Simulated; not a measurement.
Reactions of `[NH]=[Nb]([OH])([Cl])[Cl]`.

Program: an electronic-structure code. Geometries: PBE0-D4/def2-TZVP. ΔE: electronic, gas phase. CBS: MP2 limit from def2 TZ/QZ plus the TZ coupled-cluster correction, frozen cores. This one scheme is used for every species. Elements past krypton have def2 core potentials. For Nb outer-core shells are correlated without core-valence functions, which leaves a few kJ/mol of doubt a bond. One conformer a species, not always the lowest.

Problem. Order these by ΔE at CCSD(T)/CBS, lowest first. (An estimate is asked.)
A. `[NH]=[Nb]([OH])([Cl])[Cl]` + H₂O → `[NH]=[Nb]([OH])([OH])[Cl]` + HCl
B. `[NH]=[Nb]([OH])([Cl])[Cl]` + CH₄ → `[CH3][Nb](=[NH])([OH])[Cl]` + HCl
C. `[NH]=[Nb]([OH])([Cl])[Cl]` → `[NH2][Nb](=[O])([Cl])[Cl]`
D. `[NH]=[Nb]([OH])([Cl])[Cl]` + HCl → `[NH]=[Nb]([Cl])([Cl])[Cl]` + H₂O
E. `[NH]=[Nb]([OH])([Cl])[Cl]` + `N[SiH2]S` → `[NH]=[Nb]([NH2])([Cl])[Cl]` + `O[SiH2]S`
F. `[NH]=[Nb]([OH])([Cl])[Cl]` + NH₃ → `[NH]=[Nb]([NH2])([Cl])[Cl]` + H₂O

Solution. C (-56.0 kJ/mol), D (-23.4 kJ/mol), E (-12.0 kJ/mol), F (+33.4 kJ/mol), A (+65.9 kJ/mol), B (+194.8 kJ/mol).

Largest T1 diagnostic: 0.021, for `[NH2][Nb](=[O])([Cl])[Cl]`.

Wall-clock times of runs on species here (2 to 10 atoms): PBE0-D4/def2-TZVP relaxation (12 runs), 0.65 to 58 s each; PBE0-D4/def2-TZVP vibrational analysis (12 runs), 0.8 s to 2.1 min each. They ran on 2 to 4 threads of various AMD EPYC, Arm Neoverse and Intel Xeon processors (where recorded). Some hosts were shared, so the times are rough. The program was a development build.
